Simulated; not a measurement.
The numbers below are computed, except where a source is named.
Q: These are the eigenvalues of the occupied orbitals of an atom or ion with whole-number occupations (eV). Level of theory: scalar-relativistic Kohn-Sham, PW91, spin-polarised, spherical densities, point nucleus (a radial shooting solver on a logarithmic mesh with Libxc functionals).

| orbital | eigenvalue |
|---|---|
| 1s down | -150535.5 |
| 1s up | -150535.5 |
| 2s up | -29367.86 |
| 2s down | -29367.84 |
| 2p up | -23306.50 |
| 2p down | -23306.49 |
| 3s up | -7683.879 |
| 3s down | -7683.548 |
| 3p up | -6042.465 |
| 3p down | -6042.107 |
| 3d up | -4858.825 |
| 3d down | -4858.539 |
| 4s up | -2104.483 |
| 4s down | -2104.269 |
| 4p up | -1571.762 |
| 4p down | -1571.586 |
| 4d up | -1120.687 |
| 4d down | -1120.488 |
| 4f up | -670.5037 |
| 4f down | -670.1867 |
| 5s up | -525.4777 |
| 5s down | -524.5222 |
| 5p up | -353.7741 |
| 5p down | -352.5709 |
| 5d up | -197.5254 |
| 5d down | -196.1772 |
| 6s up | -111.4822 |
| 6s down | -110.4145 |
| 6p up | -70.0045 |
| 6p down | -69.2725 |
| 5f up | -54.6539 |
| 5f down | -53.3773 |

Which element is it, and in what charge state? The configuration may be excited. Open shells, if any, are filled with parallel spins first.

A: Z = 102, nobelium, charge +4: No4+ in [Rn] 5f12. The list shows which subshells hold electrons but not how many an open one holds; the 1s level, -5532.1 hartree, gives Z - s = 105.2 by -(Z - s)^2/2, which with screening and relativity narrows Z to a few neighbours, and the depths of the outer levels then fix element, charge and occupations together.

Time and hardware: the calculation behind this took 0.51 s on one thread (processor not recorded).
